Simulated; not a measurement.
Spin polarisation of the 6p5 shell in the radium ion Ra3+. Start: [Hg] 6p(up 2.5, down 2.5); electrons of 6p are moved from spin down to spin up, other shells keep equal spins. Calculated with a radial shooting solver on a logarithmic mesh with Libxc functionals: non-relativistic Kohn-Sham, BLYP, spin-polarised, spherical densities, point nucleus.

moment (Bohr magnetons)  E - E(0) (eV)  e(6p up) (eV)  e(6p down) (eV)  6s down minus up (eV)
0                                0.000        -38.178          -38.178                 0.000
0.25                            -0.011        -38.263          -38.090                  0.170
0.5                             -0.043        -38.345          -38.001                  0.340
0.75                            -0.097        -38.425          -37.909                  0.509
1                               -0.172        -38.502          -37.816                  0.677

At moment 1 the spin-polarisation energy is -0.172 eV and the 6p exchange splitting 0.686 eV, that is 0.686 eV per Bohr magneton; E = -I m^2/4 would give I = 0.688 eV.

Cost: 5 timed runs behind this took 0.25 s of wall time each, on one thread (processor not recorded).
